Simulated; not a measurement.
Calculated with an electronic-structure code (gas phase, PBE0-D4/def2-TZVP geometries, no zero-point term in ΔE). CBS: MP2 limit from def2 TZ/QZ plus the TZ coupled-cluster correction, frozen cores. This one scheme is used for every species. DFT in def2-TZVPP. B3LYP here is the variant with VWN-RPA as its local correlation; programs differ in this. HSE06 is defined as in plane-wave codes. Triplets are unrestricted, without spin–orbit coupling. For Ge outer-core shells are correlated without core-valence functions, which leaves a few kJ/mol of doubt a bond. Scalar relativity is left out up to krypton. Each species was taken in one conformer, which may not be the lowest.

Consider the formal loss of a carbene: `C[S][GeH]([CH3])[Cl]` → `[CH2]` (triplet) + `[CH3][GeH]([SH])[Cl]`.

(1) Is it downhill or uphill in electronic energy at CCSD(T)/CBS, and by how much? (Estimate.)

(2) What do these levels give: LDA (SPW92), BLYP-D4, HSE06-D4, BHLYP-D4, PBE-QIDH, PBE, B3LYP, r2SCAN0, HSE06, HF/def2-TZVPP, SCS-MP2/def2-QZVPP, HF/CBS(def2)? (Best estimate.)

Largest T1 diagnostic among the species: 0.011.

## Answers

(1) Computed: Uphill: ΔE = +4.33 eV.

(2) The program gave: LDA (SPW92) 5.03, BLYP-D4 4.27, HSE06-D4 4.31, BHLYP-D4 4.13, PBE-QIDH 4.27, PBE 4.33, B3LYP 4.13, r2SCAN0 4.01, HSE06 4.24, HF/def2-TZVPP 2.77, SCS-MP2/def2-QZVPP 4.44, HF/CBS(def2) 2.77 eV.

From r2SCAN to r2SCAN0 (25 % exact exchange), in def2-TZVPP and without D4, ΔE moves by −0.05 eV. In def2-TZVPP, CCSD(T) changes the Hartree–Fock value by +1.42 eV (the triples alone add +0.13 eV) and MP2 changes it by +1.58 eV. The D4 term adds +0.12 eV with B3LYP and +0.07 eV with PBE0; it sums over pairs of atoms, weighted by their polarisabilities, and B3LYP, whose exchange is more repulsive, gets the larger term.

Wall-clock times of runs on species here (3 to 12 atoms): CCSD(T)/def2-TZVPP single point (3 runs), 1 to 9 s each on 2 to 3 threads, plus one NVIDIA H100 GPU for 2 of the runs; CCSD(T)/def2-QZVPP single point (2 runs), 5.5 s to 5.9 min each on 2 to 3 threads, plus one NVIDIA H100 GPU for one of the runs. The processor was AMD EPYC 7R13 (where recorded). Some hosts and some GPUs were shared, and the program was a development build.
